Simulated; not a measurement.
Os2+, configuration [Kr] 4d10 4f14 5s2 5p5.75 5d6 6d0.25 (fractional occupations, a model configuration). Calculated with a radial shooting solver on a logarithmic mesh with Libxc functionals: non-relativistic Kohn-Sham, PBEsol, spin-unpolarised, spherical densities, point nucleus; relativity is left out, which matters for an element this heavy.

Local quantities along the radius. ELF = 1/(1 + alpha^2) is the electron localisation function; alpha = (tau - tau_W)/tau_unif compares the Pauli kinetic energy density with that of the uniform gas; -r V(r) is the screened charge that the Kohn-Sham potential presents (atomic units); s = |grad rho|/(2 (3 pi^2)^(1/3) rho^(4/3)) is the reduced gradient; 4 pi r^2 rho is in e/bohr.

r (bohr),ELF,alpha,-r V(r),s,4 pi r^2 rho
0.002034,0.999,0.02905,75.11,0.4001,12.00
0.002387,0.999,0.03123,74.95,0.4071,15.66
0.002801,0.999,0.03400,74.77,0.4155,20.25
0.003287,0.999,0.03758,74.55,0.4255,25.91
0.003857,0.998,0.04226,74.30,0.4374,32.73
0.004563,0.998,0.04888,73.98,0.4524,41.16
0.005355,0.997,0.05755,73.63,0.4696,50.30
0.006284,0.995,0.06969,73.23,0.4901,60.23
0.007374,0.992,0.08717,72.76,0.5146,70.45
0.008654,0.987,0.1131,72.22,0.5434,80.22
0.01016,0.977,0.1530,71.59,0.5769,88.59
0.01192,0.955,0.2161,70.88,0.6140,94.59
0.01398,0.908,0.3183,70.06,0.6519,97.47
0.01654,0.804,0.4943,69.08,0.6837,96.96
0.01941,0.638,0.7535,68.01,0.6900,93.95
0.02278,0.458,1.089,66.81,0.6490,90.45
0.02673,0.347,1.373,65.45,0.5464,89.20
0.03137,0.336,1.405,63.94,0.4098,92.80
0.03682,0.422,1.171,62.27,0.3041,102.3
0.04321,0.564,0.8786,60.42,0.2698,115.9
0.0507,0.680,0.6855,58.38,0.2973,129.0
0.05998,0.718,0.6259,56.01,0.3614,135.7
0.07038,0.662,0.7144,53.55,0.4257,132.1
0.0826,0.521,0.9598,50.89,0.4527,121.5
0.09693,0.389,1.252,48.04,0.3959,112.0
0.1137,0.387,1.258,45.04,0.2811,111.3
0.1335,0.520,0.9615,41.91,0.2252,119.2
0.1566,0.664,0.7120,38.66,0.2709,125.6
0.1838,0.698,0.6579,35.32,0.3767,118.6
0.2175,0.559,0.8890,31.75,0.4850,96.49
0.2552,0.331,1.421,28.31,0.4553,75.57
0.2995,0.303,1.517,24.92,0.2504,69.07
0.3514,0.507,0.9865,21.64,0.1595,75.86
0.4124,0.689,0.6723,18.48,0.2366,81.19
0.4839,0.720,0.6233,15.57,0.3725,73.37
0.5679,0.622,0.7794,13.03,0.5221,54.63
0.6665,0.418,1.180,10.84,0.6268,35.66
0.7884,0.285,1.585,8.911,0.5695,23.44
0.9252,0.368,1.310,7.412,0.4384,18.58
1.086,0.567,0.8731,6.166,0.4367,16.02
1.274,0.661,0.7159,5.137,0.5475,12.95
1.495,0.616,0.7894,4.329,0.7162,9.198
1.755,0.472,1.058,3.727,0.9335,5.718
2.059,0.291,1.562,3.292,1.221,3.156
2.416,0.143,2.447,2.973,1.627,1.561
2.858,0.050,4.345,2.724,2.243,0.6647
3.354,0.012,9.038,2.573,2.886,0.2749
3.936,0.003,18.07,2.480,2.872,0.1254
4.619,0.003,19.17,2.390,2.111,0.07832
5.421,0.005,14.73,2.419,2.109,0.05928
6.361,0.005,14.69,2.351,3.040,0.04019
7.465,0.003,19.42,2.303,4.768,0.02127
8.76,0.001,32.48,2.272,8.080,0.008292
10.36,0.000,73.13,2.202,15.70,0.002071
12.16,0.000,213.0,2.123,33.46,0.0003549

On this mesh the ELF has minima near r = 0.031, 0.11, 0.30, 0.79 bohr, which separate the shells, and maxima near 0.060 (0.72), 0.18 (0.70), 0.48 (0.72), 1.3 (0.66).

Cost: the calculation behind this needed 0.15 s of wall time on one thread of Arm Neoverse V2. The host was shared with other jobs, which can slow a run.
